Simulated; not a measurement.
Input:

Input:
```yaml
crystal:
  periodic: [false, false, false]
  atoms:
    - {symbol: In, position_ang: [-0.00000000, -0.00000000, -1.45691039]}
    - {symbol: I, position_ang: [0.00000000, 0.00000000, 1.34695489]}
basis:
  gaussian:
    orbitals: def2-SVPD
total_charge: 1
magnetization: {spin_polarized: true, initial_magnetization: 1}
correlation: {method: ccsd_t, electrons: outside_noble_gas}
```

Task: What final total energy does it print?

Result: -485.80084 Eh (CCSD(T)/def2-SVPD). The basis has 67 functions.
